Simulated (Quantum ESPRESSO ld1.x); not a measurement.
ld1.x (Quantum ESPRESSO 7.5) input

```
 &input
    atom='Bk',
    iswitch=1,
    rel=2,
    dft='PBESOL',
    config='[Hg] 5f3 6p2',
    rel_dist='average',
    lsmall=.true.,
    prefix='ld1',
    max_out_wfc=37,
    file_charge='ld1.rho',
 /
```

Command: `OMP_NUM_THREADS=1 ld1.x < ld1.in > ld1.out`

Output (excerpt):

```
     Program LD1 v.7.5 starts

     --------------------------- All-electron run ----------------------------

     dirac relativistic calculation

     atomic number is 97.00
     dft =PBESOL   lsd =0 sic =0 latt =0  beta=0.20 tr2=1.0E-14
     Exchange-correlation= PBESOL
                           (   1   4  10   8   0   0   0)
     mesh =2149 r(mesh) = 100.41273 a.u. xmin = -8.00 dx = 0.00800
     1 Ry =  13.60569312 eV, c = 137.03599908

     n l j   nl                  e(Ry)          e(Ha)          e(eV)
     Spin orbit split results
     1 0 0.5 1S 1( 2.00)     -9715.0437     -4857.5219   -132179.9033
     2 0 0.5 2S 1( 2.00)     -1864.2414      -932.1207    -25364.2969
     2 1 0.5 2P 1( 2.00)     -1800.4244      -900.2122    -24496.0218
     2 1 1.5 2P 1( 4.00)     -1432.9466      -716.4733    -19496.2321
     3 0 0.5 3S 1( 2.00)      -490.0188      -245.0094     -6667.0459
     3 1 0.5 3P 1( 2.00)      -461.1551      -230.5776     -6274.3349
     3 1 1.5 3P 1( 4.00)      -375.2898      -187.6449     -5106.0776
     4 0 0.5 4S 1( 2.00)      -139.9576       -69.9788     -1904.2202
     4 1 0.5 4P 1( 2.00)      -126.7868       -63.3934     -1725.0219
     4 1 1.5 4P 1( 4.00)      -103.7628       -51.8814     -1411.7645
     3 2 1.5 3D 1( 4.00)      -330.8386      -165.4193     -4501.2885
     3 2 2.5 3D 1( 6.00)      -313.9899      -156.9949     -4272.0501
     5 0 0.5 5S 1( 2.00)       -43.3832       -21.6916      -590.2582
     5 1 0.5 5P 1( 2.00)       -38.0352       -19.0176      -517.4954
     5 1 1.5 5P 1( 4.00)       -32.0908       -16.0454      -436.6169
     4 2 1.5 4D 1( 4.00)       -83.1923       -41.5962     -1131.8895
     4 2 2.5 4D 1( 6.00)       -79.0424       -39.5212     -1075.4268
     6 0 0.5 6S 1( 2.00)       -17.2087        -8.6044      -234.1369
     5 2 1.5 5D 1( 4.00)       -24.2202       -12.1101      -329.5329
     5 2 2.5 5D 1( 6.00)       -23.2945       -11.6472      -316.9372
     4 3 2.5 4F 1( 6.00)       -51.9608       -25.9804      -706.9624
     4 3 3.5 4F 1( 8.00)       -50.8289       -25.4145      -691.5627
     5 3 2.5 5F 1( 1.29)       -14.3286        -7.1643      -194.9508
     5 3 3.5 5F 1( 1.71)       -14.1556        -7.0778      -192.5968
     6 1 0.5 6P 1( 0.67)       -15.2645        -7.6322      -207.6837
     6 1 1.5 6P 1( 1.33)       -13.6897        -6.8449      -186.2579
     Averaged results
     1 0     1S 1( 2.00)     -9715.0437     -4857.5219   -132179.9033
     2 0     2S 1( 2.00)     -1864.2414      -932.1207    -25364.2969
     2 1     2P 1( 6.00)     -1555.4392      -777.7196    -21162.8287
     3 0     3S 1( 2.00)      -490.0188      -245.0094     -6667.0459
     3 1     3P 1( 6.00)      -403.9116      -201.9558     -5495.4967
     4 0     4S 1( 2.00)      -139.9576       -69.9788     -1904.2202
     4 1     4P 1( 6.00)      -111.4374       -55.7187     -1516.1836
     3 2     3D 1(10.00)      -320.7294      -160.3647     -4363.7455
     5 0     5S 1( 2.00)       -43.3832       -21.6916      -590.2582
     5 1     5P 1( 6.00)       -34.0722       -17.0361      -463.5764
     4 2     4D 1(10.00)       -80.7024       -40.3512     -1098.0119
     6 0     6S 1( 2.00)       -17.2087        -8.6044      -234.1369
     5 2     5D 1(10.00)       -23.6648       -11.8324      -321.9755
     4 3     4F 1(14.00)       -51.3140       -25.6570      -698.1626
     5 3     5F 1( 3.00)       -14.2298        -7.1149      -193.6056
     6 1     6P 1( 2.00)       -14.2146        -7.1073      -193.3998

     final scf error:  1.6E-15 reached in  33 iterations

     Etot =  -64365.172964 Ry,  -32182.586482 Ha, -875732.791162 eV

     Ekin =   81645.403718 Ry,   40822.701859 Ha, 1110842.307897 eV
     Encl = -167465.808942 Ry,  -83732.904471 Ha,-2278488.405064 eV
     Eh   =   22481.667124 Ry,   11240.833562 Ha,  305878.663783 eV
     Exc  =   -1026.434865 Ry,    -513.217432 Ha,  -13965.357779 eV

     normalization and overlap integrals

     s(1S/1S) =  1.000000  <r> =   0.0126  <r2> =    0.0002  r(max) =   0.0074
     s(2S/2S) =  1.000000  <r> =   0.0519  <r2> =    0.0033  r(max) =   0.0446
     s(2P/2P) =  1.000000  <r> =   0.0418  <r2> =    0.0022  r(max) =   0.0321
     s(2P/2P) =  1.000000  <r> =   0.0527  <r2> =    0.0034  r(max) =   0.0411
     s(3S/3S) =  1.000000  <r> =   0.1356  <r2> =    0.0212  r(max) =   0.1261
     s(3P/3P) =  1.000000  <r> =   0.1271  <r2> =    0.0190  r(max) =   0.1164
     s(3P/3P) =  1.000000  <r> =   0.1467  <r2> =    0.0250  r(max) =   0.1355
     s(4S/4S) =  1.000000  <r> =   0.2933  <r2> =    0.0973  r(max) =   0.2806
     s(4P/4P) =  1.000000  <r> =   0.2908  <r2> =    0.0964  r(max) =   0.2762
     s(4P/4P) =  1.000000  <r> =   0.3286  <r2> =    0.1227  r(max) =   0.3114
     s(3D/3D) =  1.000000  <r> =   0.1261  <r2> =    0.0187  r(max) =   0.1041
     s(3D/3D) =  1.000000  <r> =   0.1318  <r2> =    0.0202  r(max) =   0.1092
     s(5S/5S) =  1.000000  <r> =   0.5974  <r2> =    0.3989  r(max) =   0.5719
     s(5P/5P) =  1.000000  <r> =   0.6164  <r2> =    0.4263  r(max) =   0.5858
     s(5P/5P) =  1.000000  <r> =   0.6918  <r2> =    0.5362  r(max) =   0.6553
     s(4D/4D) =  1.000000  <r> =   0.3231  <r2> =    0.1203  r(max) =   0.2992
     s(4D/4D) =  1.000000  <r> =   0.3341  <r2> =    0.1284  r(max) =   0.3089
     s(6S/6S) =  1.000000  <r> =   1.1770  <r2> =    1.5346  r(max) =   1.1380
     s(5D/5D) =  1.000000  <r> =   0.7501  <r2> =    0.6355  r(max) =   0.6986
     s(5D/5D) =  1.000000  <r> =   0.7735  <r2> =    0.6754  r(max) =   0.7213
     s(4F/4F) =  1.000000  <r> =   0.3183  <r2> =    0.1180  r(max) =   0.2591
     s(4F/4F) =  1.000000  <r> =   0.3236  <r2> =    0.1218  r(max) =   0.2632
     s(5F/5F) =  1.000000  <r> =   0.9342  <r2> =    1.0000  r(max) =   0.8264
     s(5F/5F) =  1.000000  <r> =   0.9467  <r2> =    1.0265  r(max) =   0.8330
     s(6P/6P) =  1.000000  <r> =   1.2473  <r2> =    1.7262  r(max) =   1.2036
     s(6P/6P) =  1.000000  <r> =   1.3755  <r2> =    2.0969  r(max) =   1.3355

     ------------------------ End of All-electron run ------------------------
```

Run on one thread of a shared host, so times are rough (Intel(R) Xeon(R) Processor @ 2.60GHz): 0.77 s of CPU time, 1.7 s wall, 33 iterations on 2149 mesh points.
